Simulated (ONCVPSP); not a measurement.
**Pseudopotential generation for actinium: ONCV, PBEsol, non-relativistic.**

Input for ONCVPSP 4.0.1:

```
# ATOM AND REFERENCE CONFIGURATION
# atsym  z   nc   nv     iexc    psfile
  Ac 89.00   13    4  -116133      upf
#
#   n    l    f
    1    0    2.00
    2    0    2.00
    2    1    6.00
    3    0    2.00
    3    1    6.00
    3    2   10.00
    4    0    2.00
    4    1    6.00
    4    2   10.00
    4    3   14.00
    5    0    2.00
    5    1    6.00
    5    2   10.00
    6    0    2.00
    6    1    6.00
    6    2    1.00
    7    0    1.50
#
# PSEUDOPOTENTIAL AND OPTIMIZATION
# lmax
    3
#
#   l,   rc,      ep,       ncon, nbas, qcut
    0    3.20    0.00    3    6    4.00
    1    1.95    0.00    3    8    4.20
    2    3.40    0.00    5   10    5.10
    3    3.60    0.45    5   10    3.20
#
# LOCAL POTENTIAL
# lloc, lpopt,  rc(5),   dvloc0
    4    5    1.90    6.00
#
# VANDERBILT-KLEINMAN-BYLANDER PROJECTORs
# l, nproj, debl
    0    2    0.80
    1    2    3.20
    2    1    3.80
    3    2    2.00
#
# MODEL CORE CHARGE
# icmod, fcfact, rcfact
    1    0.55    0.00
#
# LOG DERIVATIVE ANALYSIS
# epsh1, epsh2, depsh
   -3.00    5.00    0.02
#
# OUTPUT GRID
# rlmax, drl
    6.00    0.01
#
# TEST CONFIGURATIONS
# ncnf
    4
# nvcnf
#   n    l    f
    4
    6    0    2.00
    6    1    6.00
    6    2    1.00
    7    0    2.00
#
    4
    6    0    2.00
    6    1    6.00
    6    2    1.00
    7    0    1.00
#
    4
    6    0    2.00
    6    1    6.00
    6    2    1.00
    7    0    0.00
#
    4
    6    0    1.00
    6    1    6.00
    6    2    1.00
    7    0    2.00
#
```

Command:

```bash
oncvpspnr.x < Ac.dat > Ac.out
```

Resulting log (shortened: citation, most of the input echo, consistency checks and plot data are left out):

```
ONCVPSP  (Optimized Norm-Conservinng Vanderbilt PSeudopotential)
scalar-relativistic version 4.0.1

#   n    l    f        energy (Ha)
    1    0    2.00    -3.4443968E+03
    2    0    2.00    -5.9286646E+02
    2    1    6.00    -5.7290071E+02
    3    0    2.00    -1.4744662E+02
    3    1    6.00    -1.3775186E+02
    3    2   10.00    -1.1962822E+02
    4    0    2.00    -3.6279247E+01
    4    1    6.00    -3.1869867E+01
    4    2   10.00    -2.3666426E+01
    4    3   14.00    -1.2363764E+01
    5    0    2.00    -7.8110632E+00
    5    1    6.00    -6.1603407E+00
    5    2   10.00    -3.3149049E+00
    6    0    2.00    -1.2868798E+00
    6    1    6.00    -8.3552156E-01
    6    2    1.00    -2.2348816E-01
    7    0    1.50    -1.9930413E-01

Reference configufation results
  iterations    26
  all-electron total energy (Ha)   -2.37210042D+04

Begin loop to  construct optimized pseudo wave functions
and semi-local pseudopoentials for all angular momenta

Calculating optimized projector #   1

 for l=   0

    Fraction of norm inside rc  0.981320
    Optimizing pswf for qcut=   4.00 a_B^-1,  ecut=   8.02 Ha
    Residual kinetic energy error=  1.09D-06 Ha

    Energy error per electron        Cutoff
         Ha          eV             Ha
         0.01000     0.27211        1.98
         0.00100     0.02721        4.69
         0.00010     0.00272        5.96
         0.00001     0.00027        7.01

Calculating optimized projector #   2

 for l=   0

    Fraction of norm inside rc  0.145373
    Optimizing pswf for qcut=   4.00 a_B^-1,  ecut=   8.02 Ha
    Residual kinetic energy error=  1.09D-06 Ha

    Energy error per electron        Cutoff
         Ha          eV             Ha
         0.01000     0.27211        1.60
         0.00100     0.02721        4.66
         0.00010     0.00272        6.17
         0.00001     0.00027        7.08

   Wellstate for l =  1  n =  8
     eigenvalue =   2.3645
     asymptotic potential =   2.8645
     half-point radius =  3.4789

Calculating optimized projector #   1

 for l=   1

    Fraction of norm inside rc  0.488318
    Optimizing pswf for qcut=   4.20 a_B^-1,  ecut=   8.82 Ha
    Residual kinetic energy error=  1.46D-03 Ha

    Energy error per electron        Cutoff
         Ha          eV             Ha
         0.01000     0.27211        6.34
         0.00100     0.02721        9.87
         0.00010     0.00272       54.58
         0.00001     0.00027       95.44

Calculating optimized projector #   2

 for l=   1

    Fraction of norm inside rc  0.093912
    Optimizing pswf for qcut=   4.20 a_B^-1,  ecut=   8.82 Ha
    Residual kinetic energy error=  1.16D-02 Ha

    Energy error per electron        Cutoff
         Ha          eV             Ha
         0.01000     0.27211        8.95
         0.00100     0.02721       17.79
         0.00010     0.00272       55.85
         0.00001     0.00027       72.74

Calculating optimized projector #   1

 for l=   2

    Fraction of norm inside rc  0.675666
    Optimizing pswf for qcut=   5.10 a_B^-1,  ecut=  13.00 Ha
    Residual kinetic energy error=  2.93D-08 Ha

    Energy error per electron        Cutoff
         Ha          eV             Ha
         0.01000     0.27211        2.98
         0.00100     0.02721        4.03
         0.00010     0.00272        6.93
         0.00001     0.00027        9.47

WARNING wellstate: localized bound state found for n= 5 l= 3
WARNING this state with energy -0.29770404
WARNING will be used for the first projector

   Wellstate for l =  3  n =  8
     eigenvalue =   1.7023
     asymptotic potential =   2.2023
     half-point radius =  5.7757

Calculating optimized projector #   1

 for l=   3

    Fraction of norm inside rc  0.981442
    Optimizing pswf for qcut=   3.21 a_B^-1,  ecut=   5.14 Ha
    Residual kinetic energy error=  6.80D-02 Ha

    Energy error per electron        Cutoff
         Ha          eV             Ha
         0.01000     0.27211       19.71
         0.00100     0.02721       31.46
         0.00010     0.00272       34.63
         0.00001     0.00027       41.74

Calculating optimized projector #   2

 for l=   3

    Fraction of norm inside rc  0.263645
    Optimizing pswf for qcut=   3.21 a_B^-1,  ecut=   5.14 Ha
    Residual kinetic energy error=  7.24D-01 Ha

    Energy error per electron        Cutoff
         Ha          eV             Ha
         0.01000     0.27211       34.54
         0.00100     0.02721       39.98
         0.00010     0.00272       44.05
         0.00001     0.00027       53.18

Construct Vanderbilt / Kleinmman-Bylander projectors

B matrix Hermiticity error, ll=   0
   1   2    2.6324E-09

  Orthonormal projector coefficients -2.4706E+00  9.6342E-01

B matrix Hermiticity error, ll=   1
   1   2    3.8376E-08

  Orthonormal projector coefficients -2.6090E+00  2.1373E+00

B matrix Hermiticity error, ll=   3
   1   2   -4.3776E-08

  Orthonormal projector coefficients -4.1928E+00 -1.9084E+00

Model core correction analysis
  based on d2Exc/dn_idn_j

d2excae - all-electron derivatives

   -2.175982D-02   -1.965329D-02   -9.223905D-03   -1.458817D-03
   -1.967706D-02   -1.953302D-02   -1.167600D-02   -1.574538D-03
   -9.485053D-03   -1.213275D-02   -1.254580D-02   -2.387872D-03
   -1.848469D-03   -2.387333D-03   -3.834522D-03   -1.582446D-03

d2excps - pseudofunction derivatives with no core correction

   -3.238119D-02   -2.275946D-02   -9.962962D-03   -2.885451D-03
   -2.278357D-02   -2.277258D-02   -1.276028D-02   -1.911379D-03
   -1.022433D-02   -1.321738D-02   -1.273948D-02   -2.505562D-03
   -3.276323D-03   -2.724832D-03   -3.953144D-03   -1.744158D-03

rms 2nd derivative error    3.066397E-03

Polynomial model core charge

d2excps - pseudofunction derivatives with core correction

   -1.726322D-02   -1.723452D-02   -8.794286D-03   -1.169276D-03
   -1.725796D-02   -2.003150D-02   -1.220694D-02   -1.326026D-03
   -9.055296D-03   -1.266371D-02   -1.268433D-02   -2.377529D-03
   -1.558852D-03   -2.138845D-03   -3.824038D-03   -1.545735D-03

rms 2nd derivative error    1.445152E-03

Pseudoatom total energy  -28.359588

Diagnostic tests using Vanderbilt-Kleinman-Bylander pseudopotentials
  1 or more projectors used as specified by nproj input data

   l    rcore       rmatch      e in        delta e   norm test  slope test

   0   3.2114804   3.3089879  -1.2868798   0.0000001   1.0000030   1.0000031
   0   3.2114804   3.3089879  -0.1993041   0.0000019   1.0000100   0.9999768

   1   1.9546674   2.0140154  -0.8355216   0.0000940   1.0000322   1.0004615
   1   1.9546674   2.0140154   2.3644784  -0.0000433   1.0000113   1.0000113

   2   3.4094559   3.5129744  -0.2234882   0.0000000   1.0000000   1.0000000

   3   3.6196359   3.7295359  -0.2977040  -0.0000001   1.0000002   1.0000000
   3   3.6196359   3.7295359   1.7022960  -0.0000016   1.0000000   1.0000000

 Testing for bound ghosts
   n   l    E NL Schr. Eq   E Basis Diag.   E Cutoff

   1   0       -1.286880       -1.286037     12.59
   2   0       -0.199302       -0.196243     12.59

   2   1       -0.835428       -0.835087     78.93

   3   2       -0.223488       -0.223351     38.14

   4   3       -0.297704       -0.297667     46.77

 Testing for highly-localized positive-energy ghosts
       l    <radius>/rc     E Basis Diag.   E Cutoff

Test configuration 0

   n   l     f        eae           eps        diff
   1   0  2.0000-3444.39678847
   2   0  2.0000 -592.86645933
   2   1  6.0000 -572.90071144
   3   0  2.0000 -147.44661740
   3   1  6.0000 -137.75186487
   3   2 10.0000 -119.62821872
   4   0  2.0000  -36.27924703
   4   1  6.0000  -31.86986749
   4   2 10.0000  -23.66642638
   4   3 14.0000  -12.36376397
   5   0  2.0000   -7.81106315
   5   1  6.0000   -6.16034067
   5   2 10.0000   -3.31490489
   6   0  2.0000   -1.28687984   -1.28687975    9.71D-08
   6   1  6.0000   -0.83552156   -0.83542753    9.40D-05
   6   2  1.0000   -0.22348816   -0.22348816    0.00D+00
   7   0  1.5000   -0.19930413   -0.19930225    1.88D-06

    Total energies and differences
      AE_ref= -2.37210042D+04  AE_tst= -2.37210042D+04  dif=  0.00D+00
      PS_ref= -2.83595878D+01  PS_tst= -2.83595878D+01  dif= -7.11D-15
      PSP excitation error=  7.11D-15

Test configuration 1

   n   l     f        eae           eps        diff
   1   0  2.0000-3444.30172334
   2   0  2.0000 -592.77153992
   2   1  6.0000 -572.80578677
   3   0  2.0000 -147.35168280
   3   1  6.0000 -137.65692991
   3   2 10.0000 -119.53329254
   4   0  2.0000  -36.18432940
   4   1  6.0000  -31.77495056
   4   2 10.0000  -23.57151214
   4   3 14.0000  -12.26884828
   5   0  2.0000   -7.71627214
   5   1  6.0000   -6.06557166
   5   2 10.0000   -3.22021010
   6   0  2.0000   -1.19259331   -1.19231868    2.75D-04
   6   1  6.0000   -0.74146950   -0.74140633    6.32D-05
   6   2  1.0000   -0.13440017   -0.13449067   -9.05D-05
   7   0  2.0000   -0.12299685   -0.12298773    9.12D-06

    Total energies and differences
      AE_ref= -2.37210042D+04  AE_tst= -2.37210846D+04  dif= -8.04D-02
      PS_ref= -2.83595878D+01  PS_tst= -2.84399756D+01  dif= -8.04D-02
      PSP excitation error= -4.45D-06

Test configuration 2

   n   l     f        eae           eps        diff
   1   0  2.0000-3444.50071943
   2   0  2.0000 -592.97020195
   2   1  6.0000 -573.00446098
   3   0  2.0000 -147.55036845
   3   1  6.0000 -137.85561708
   3   2 10.0000 -119.73196226
   4   0  2.0000  -36.38295997
   4   1  6.0000  -31.97357941
   4   2 10.0000  -23.77013497
   4   3 14.0000  -12.46747450
   5   0  2.0000   -7.91456054
   5   1  6.0000   -6.26380333
   5   2 10.0000   -3.41825324
   6   0  2.0000   -1.38947579   -1.38991142   -4.36D-04
   6   1  6.0000   -0.93766427   -0.93756045    1.04D-04
   6   2  1.0000   -0.31916722   -0.31905624    1.11D-04
   7   0  1.0000   -0.27908704   -0.27912395   -3.69D-05

    Total energies and differences
      AE_ref= -2.37210042D+04  AE_tst= -2.37208847D+04  dif=  1.19D-01
      PS_ref= -2.83595878D+01  PS_tst= -2.82400902D+01  dif=  1.19D-01
      PSP excitation error= -7.49D-06

Test configuration 3

   n   l     f        eae           eps        diff
   1   0  2.0000-3444.73208543
   2   0  2.0000 -593.20107797
   2   1  6.0000 -573.23535249
   3   0  2.0000 -147.78124474
   3   1  6.0000 -138.08649759
   3   2 10.0000 -119.96282662
   4   0  2.0000  -36.61369424
   4   1  6.0000  -32.20431058
   4   2 10.0000  -24.00085766
   4   3 14.0000  -12.69820298
   5   0  2.0000   -8.14458501
   5   1  6.0000   -6.49371847
   5   2 10.0000   -3.64781874
   6   0  2.0000   -1.61628549   -1.61841861   -2.13D-03
   6   1  6.0000   -1.16255511   -1.16272782   -1.73D-04
   6   2  1.0000   -0.52658651   -0.52632665    2.60D-04

    Total energies and differences
      AE_ref= -2.37210042D+04  AE_tst= -2.37205233D+04  dif=  4.81D-01
      PS_ref= -2.83595878D+01  PS_tst= -2.78784743D+01  dif=  4.81D-01
      PSP excitation error= -1.81D-04

Test configuration 4

   n   l     f        eae           eps        diff
   1   0  2.0000-3444.70952007
   2   0  2.0000 -593.17661635
   2   1  6.0000 -573.21097100
   3   0  2.0000 -147.75631410
   3   1  6.0000 -138.06161123
   3   2 10.0000 -119.93798264
   4   0  2.0000  -36.58758225
   4   1  6.0000  -32.17818120
   4   2 10.0000  -23.97469552
   4   3 14.0000  -12.67205146
   5   0  2.0000   -8.11311921
   5   1  6.0000   -6.46145728
   5   2 10.0000   -3.61249641
   6   0  1.0000   -1.53576803   -1.55216052   -1.64D-02
   6   1  6.0000   -1.06926786   -1.07097602   -1.71D-03
   6   2  1.0000   -0.40750295   -0.40546484    2.04D-03
   7   0  2.0000   -0.32562418   -0.32666122   -1.04D-03

    Total energies and differences
      AE_ref= -2.37210042D+04  AE_tst= -2.37197244D+04  dif=  1.28D+00
      PS_ref= -2.83595878D+01  PS_tst= -2.70719674D+01  dif=  1.29D+00
      PSP excitation error= -7.81D-03
```

oncvpspnr.x prints “scalar-relativistic version” in its banner although the run is non-relativistic.

The run took about 7 s on one core of a shared server CPU.
